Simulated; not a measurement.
Compare A (`C[SiH](F)OCF`) with its isomer B (`CC(O)(F)[SiH2]F`).

Computed with an electronic-structure code on PBE0-D4/def2-TZVP structures; ΔE is electronic, products minus reactants. CBS: MP2 limit from def2 TZ/QZ plus the TZ coupled-cluster correction, frozen cores. DFT in def2-TZVPP. B3LYP here is the variant with VWN-RPA as its local correlation; programs differ in this. One conformer a species, not always the lowest.

Problem. Which is lower in electronic energy at CCSD(T)/CBS, and by how much? (Best estimate.)

Solution. Computed: A, by 39.2 kcal/mol.

Problem. Give E(B) − E(A) in kcal/mol with B3LYP, ωB97M-V, PBE0-D4, r2SCAN-D4, MP2/def2-TZVPP, B2PLYP, CCSD/def2-TZVPP. (An estimate is asked.)

Solution. Computed: B3LYP 39.6, ωB97M-V 38.9, PBE0-D4 38.0, r2SCAN-D4 39.1, MP2/def2-TZVPP 40.4, B2PLYP 40.2, CCSD/def2-TZVPP 40.2. None reverses the order clearly.

Largest T1 diagnostic: 0.012.

From PBE to PBE0 (25 % exact exchange), in def2-TZVPP and without D4, E(B) − E(A) moves by +2.0 kcal/mol. In def2-TZVPP, CCSD(T) changes the Hartree–Fock value by −4.5 kcal/mol (the triples alone add −0.8 kcal/mol) and MP2 changes it by −3.5 kcal/mol.

Wall-clock times of runs on species here (12 atoms): PBE0-D4/def2-TZVPP single point (2 runs), 2.8 to 3.1 s each; CCSD(T)/def2-TZVPP single point (2 runs), 4.9 to 6.9 min each. They ran on 4 threads of Arm Neoverse V2. The hosts were shared with other jobs. The program was a development build.
